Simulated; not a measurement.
Species: BH₅S, charge 0, singlet. BH5S (SMILES B.S).
B3LYP-D3(BJ)/def2-TZVP minimum from the program:
```
B
H 1 1.1978
H 1 1.2021 2 116.54
H 1 1.2021 2 116.54 3 140.26
S 1 2.0288 2 105.79 3 -109.87
H 5 1.3462 1 103.20 2 48.01
H 5 1.3462 6 92.71 1 104.23
```
Charge 0, spin multiplicity 1.

Total energies in hartree. Open shells are spin-unrestricted; no spin-orbit coupling. Cores are frozen in correlated methods. No relativity. For partners of very few electrons the exact lower level stands in for a higher one.

```tsv
species	HF/cc-pV(T+d)Z	CCSD(T)/cc-pV(T+d)Z	HF/cc-pV(Q+d)Z	CCSD(T)/cc-pV(Q+d)Z	CCSDT(Q)/cc-pV(T+d)Z
1: BH5S (SMILES B.S)	-425.11788	-425.49876	-425.12365	-425.52544	-425.50044
2: B (doublet)	-24.53207	-24.59810	-24.53297	-24.60084	-24.59852
3: H (doublet)	-0.49981	-0.49981	-0.49995	-0.49995	-0.49981
4: S (triplet)	-397.50938	-397.65444	-397.51264	-397.66785	-397.65537
```

Problem. Work out the atomisation energy (electronic, to ground-state atoms) in kcal/mol: take Hartree-Fock from cc-pV(Q+d)Z, extrapolate the CCSD(T) correlation energy as X^-3 (X = 3, 4), and add CCSDT(Q) - CCSD(T) in cc-pV(T+d)Z. 1 hartree = 627.51 kcal/mol.

Solution. 
Species 1: correlation (64·(-0.40179) - 27·(-0.38088))/37 = -0.41705; step -0.00168; E1 = -425.12365 + (-0.41705) + (-0.00168) = -425.54238
Species 2: correlation (64·(-0.06787) - 27·(-0.06603))/37 = -0.06921; step -0.00042; E2 = -24.53297 + (-0.06921) + (-0.00042) = -24.60260
Species 3: correlation (64·(0.00000) - 27·(0.00000))/37 = 0.00000; step +0.00000; E3 = -0.49995 + (0.00000) + (+0.00000) = -0.49995
Species 4: correlation (64·(-0.15521) - 27·(-0.14506))/37 = -0.16262; step -0.00093; E4 = -397.51264 + (-0.16262) + (-0.00093) = -397.67619
-1·E1 +1·E2 +5·E3 +1·E4 = 0.76384 hartree = 479.3 kcal/mol.
